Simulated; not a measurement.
The berkelium ion Bk9+, configuration [Hg] 5f6 6p2 (the NIST ground configuration). Method: scalar-relativistic Kohn-Sham, PBEsol, spin-polarised, spherical densities, finite nucleus; open shells are filled with parallel spins first (spin-orbit coupling, left out, can overturn this in heavy ions); Fermi nuclear charge, rms radius 5.82 fm (estimated from 0.836 A^(1/3) + 0.57 fm); computed with a radial shooting solver on a logarithmic mesh with Libxc functionals.

Normalised radial functions P(r) = r R(r), r in bohr:

```
   r/bohr * 5f down (the largest magnitude, 1.09, reaches the edge; | marks zero)
0.0006898                             *
0.0007966                             *
  0.00092                             *
 0.001063                             *
 0.001227                             *
 0.001417                             *
 0.001637                             *
  0.00189                             *
 0.002183                             *
 0.002521                             *
 0.002911                             *
 0.003362                             *
 0.003883                             *
 0.004485                             *
 0.005179                             *
 0.005981                             *
 0.006908                             *
 0.007978                             *
 0.009213                             *
  0.01064                             *
  0.01229                             *
  0.01419                             *
  0.01639                             *
  0.01893                             *
  0.02186                             *
  0.02525                             *
  0.02916                             *
  0.03367                             *
  0.03889                             |*
  0.04491                             |*
  0.05145                             |*
  0.05942                             | *
  0.06862                             |  *
  0.07925                             |   *
  0.09153                             |    *
   0.1057                             |      *
   0.1221                             |        *
    0.141                             |          *
   0.1628                             |            *
    0.188                             |             *
   0.2172                             |              *
   0.2508                             |             *
   0.2896                             |          *
   0.3345                             |     *
   0.3863                             *
   0.4461                      *      |
   0.5152               *             |
    0.595         *                   |
   0.6872    *                        |
   0.7936  *                          |
   0.9166  *                          |
    1.059    *                        |
    1.222        *                    |
    1.412            *                |
     1.63                 *           |
    1.883                     *       |
    2.175                        *    |
    2.511                           * |
      2.9                            *|
     3.35                             *
    3.869                             *
    4.468                             *
```

5f down (empty): eigenvalue -125.84 eV, 1 radial node at r = 0.390 bohr, <r> = 1.01 bohr, 90 % of the charge inside 1.52 bohr.

The calculation behind this took 0.33 s (wall time) on one thread (processor not recorded).
